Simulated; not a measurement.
`[I][GaH][CH]1CO1` + HI → `[I][GaH][I]` + `C1CO1` at 400 K and 1 bar (ligand exchange at a Ga–C bond).

Calculated with an electronic-structure code (gas phase, PBE0-D4/def2-TZVP geometries, no zero-point term in ΔE). CCSD(T)/CBS adds triple-zeta CCSD(T) − MP2 to the extrapolated MP2 energy (def2 sets, frozen cores). Elements past krypton have def2 core potentials. For Ga, I outer-core shells are correlated without core-valence functions, which leaves a few kJ/mol of doubt a bond. Scalar relativity is left out up to krypton. Each species was taken in one conformer, which may not be the lowest.

```
           species  CCSD(T)/CBS energy (Eh)  H − E (kJ/mol)  S (J/(mol·K))
`[I][GaH][CH]1CO1`              -2375.05627           175.5          401.4
                HI               -298.03592            25.7          215.0
     `[I][GaH][I]`              -2519.52154            44.2          359.5
           `C1CO1`               -153.62649           167.7          257.7
```

H − E and S are ideal-gas, rigid-rotor, harmonic terms from PBE0-D4/def2-TZVP, for one conformer and one mirror image of each species. 1 Eh = 2625.50 kJ/mol, R = 8.31446 J/(mol·K).

Task: By hand: ΔE, ΔH, ΔS and ΔG.

Result: ΔE = (-2519.52154) + (-153.62649) − (-2375.05627) − (-298.03592) = -0.05584 Eh = -146.6 kJ/mol. Δ(H − E) = 44.2 + 167.7 − 175.5 − 25.7 = 10.7, so ΔH = -135.9 kJ/mol. ΔS = 359.5 + 257.7 − 401.4 − 215.0 = 0.8 J/(mol·K). ΔG = -135.9 − 400 × (0.8)/1000 = -136.2 kJ/mol.

Task: By hand: the equilibrium constant, and the temperature at which ΔG would vanish if ΔH and ΔS stayed fixed.

Result: log₁₀ K = −ΔG/(RT ln 10) = 17.8. ΔH and −TΔS have one sign here, so there is no such temperature. One of them is within its doubt of zero, so this could turn.

The number of gas molecules stays the same, so ΔS is small and ΔH decides. A doubt of 5 kJ/mol in ΔE shifts log₁₀ K by 0.7 here. Other conformers and mirror images would add mixing entropy, several J/(mol·K) or more a flexible species. Modes under 60 cm⁻¹, often nearly free rotors, make the harmonic entropy too high. These are equilibria of isolated gas molecules and say nothing of rates. Largest T1 diagnostic: 0.012 (customary marks: 0.02 for closed shells, 0.045 for open ones).

Wall-clock times of runs on species here (2 to 9 atoms): PBE0-D4/def2-TZVP relaxation (4 runs), 2 s to 1.8 min each; PBE0-D4/def2-TZVP vibrational analysis (4 runs), 3.6 s to 3.2 min each. They ran on 2 to 4 threads of Arm Neoverse V1 or Arm Neoverse V2 (where recorded). Some hosts were shared with other jobs. The program was a development build.
